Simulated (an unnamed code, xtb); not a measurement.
Pulling on the Ga1–H2 bond in ClGaH2 (SMILES [Cl][GaH2]) (multiplicity 1 held, fragments rigid). Energies count from the point at 1.557 Å.
Geometry at that point (charge 0, multiplicity 1):
```xyz
4

Ga    -0.0029    -0.2319    -0.6712
H     -1.4091    -0.3118    -1.3346
H      1.3979    -0.5822    -1.2533
Cl     0.0059     0.4754     1.3761
```

R- and RO- levels are restricted; in cc, def2 and unpolarised 6-31G sets they are followed outwards from rest. Unrestricted levels (U-) break spin symmetry where that is lower. Active spaces are followed from a long bond inwards. Levels need not reach the same state.

Correlated levels freeze the cores. Filled d and f shells under p-block atoms count as core.

Codes used: the unnamed code with Gaussian orbitals; xtb for the GFN methods. Each number belongs to the level named beside it. The GFN methods have no spin term and hold the electronic entropy of 300 K.

```
level                                   energy at R = 4.982 Å (eV)
--------------------------------------  --------------------------
GFN2-xTB                                                     3.761
R-MP2/def2-SVP                                                   ?
R-SCS-MP2/def2-SVP                                               ?
U-SCS-MP2/def2-SVP                                           3.462
U-CCSD(T)/def2-SVP                                           3.476
R-CCSDT/def2-SVP                                             3.499
R-CCSDT(Q)/def2-SVP                                          3.475
FIC-NEVPT4(SD) on CASSCF(2,2)/def2-SVP                       3.479
FIC-MRCISD+Q on CASSCF(2,2)/def2-SVP                         3.499
```

Task: Some entries are withheld; supply them.

Result: 
- R-MP2/def2-SVP, energy at R = 4.982 Å (eV): 4.778
- R-SCS-MP2/def2-SVP, energy at R = 4.982 Å (eV): 4.399

Doubts at one or more of the structures used: a restricted determinant that unrestricted orbitals would lower (R-MP2/def2-SVP, R-SCS-MP2/def2-SVP, R-CCSDT/def2-SVP, R-CCSDT(Q)/def2-SVP); a spin-contaminated determinant (U-SCS-MP2/def2-SVP, U-CCSD(T)/def2-SVP); other coupled-cluster roots lie near (R-CCSDT/def2-SVP, R-CCSDT(Q)/def2-SVP); T1 above 0.05 (R-CCSDT/def2-SVP, R-CCSDT(Q)/def2-SVP).
